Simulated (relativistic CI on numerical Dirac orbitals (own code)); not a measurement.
**Am⁸⁵⁺: sensitivity of the levels to the model**

Base calculation: Dirac-Coulomb-Breit CI, KLI orbitals optimised for each configuration, QED by a radiative potential, unscaled Slater integrals.

Configuration list (outside the closed core 1s2): 2s2.2p6, 2s2.2p5.3s, 2s2.2p5.3p, 2s2.2p5.3d, 2s.2p6.3s, 2s.2p6.3p, 2s.2p6.3d, 2s2.2p5.4s, 2s2.2p5.4p, 2s2.2p5.4d, 2s2.2p5.4f, 2s2.2p4.3s2, 2s2.2p4.3s.3p, 2s2.2p4.3s.3d, 2s2.2p4.3p2, 2s2.2p4.3p.3d. Levels of other configurations are missing.

Variants: (1) valence Slater integrals scaled by 0.9; (2) non-relativistic limit; (3) one mean potential for all configurations. Shifts of the energy above 2s2.2p6 1S_0, in eV, for the lowest level and the first level of each name with at least 55 % of one term (blank where a level changes its place among those of its configuration and J or its character, or is not in the variant):

```
           Level     Base  Δ(1)     Δ(2)  Δ(3)
    2s2.2p6 1S_0      0.0   0.0      0.0   0.0
2s2.2p5.3s 3P°_2  13664.5  +0.4  +1229.5  -3.6
2s2.2p5.3s 1P°_1  13676.9  -0.8           -3.6
 2s2.2p5.3p 3D_3  15175.9  +0.5   -125.3  -3.4
 2s2.2p5.3p 1P_1  15177.4  +0.5           -3.4
 2s2.2p5.3p 3P_2  15195.4  -1.0           -3.5
 2s2.2p5.3p 1S_0  15278.5  -8.8           -2.1
2s2.2p5.3d 3P°_0  15395.6  +2.3   -153.2  -3.9
2s2.2p5.3d 3P°_1  15408.4  +0.4   -165.9  -3.9
2s2.2p5.3d 3F°_4  15673.8  +1.2   -416.7  -3.8
2s2.2p5.3d 3D°_3  15698.5  -0.9           -3.8
2s2.2p5.3d 1P°_1  15735.4  -5.0           -3.8
2s2.2p5.3s 3P°_0  18251.3  +0.8  -3357.4  -3.1
2s2.2p5.3s 3P°_1  18254.4  +0.1           -3.1
 2s2.2p5.3p 3D_1  18466.5  +1.6           -3.1
 2s2.2p5.3p 3P_0  18545.1  -5.7           -2.1
  2s.2p6.3s 3S_1  18982.6  +1.5  -3576.5  -3.0
  2s.2p6.3s 1S_0  19039.6  -3.9  -3603.2  -2.3
 2s.2p6.3p 3P°_1  19211.3  +0.1  -3647.1  -3.0
 2s.2p6.3p 3P°_0  19213.9  +0.3  -3649.7  -3.0
2s2.2p5.4s 3P°_2  19844.3   0.0   +246.2  -4.5
2s2.2p5.4s 1P°_1  19848.8  -0.4           -4.5
```

At this charge energies of transitions that change n are usually good to better than 1 %, and those within a shell (Δn = 0) to a few per cent.

Ionisation energy from one configuration of each of the two ions, the ground ones as tabulated or assumed: base 27098.7 eV. The NIST ASD value (theoretical) is 27110 ± 220 eV.

LS names give the leading component of a level, which can be under half, so a name can repeat, a term be missing and a line seem to break the LS rules.

Timing: 4 timed runs behind this took 0.3 to 0.86 s of wall time each, on one thread (processor not recorded).
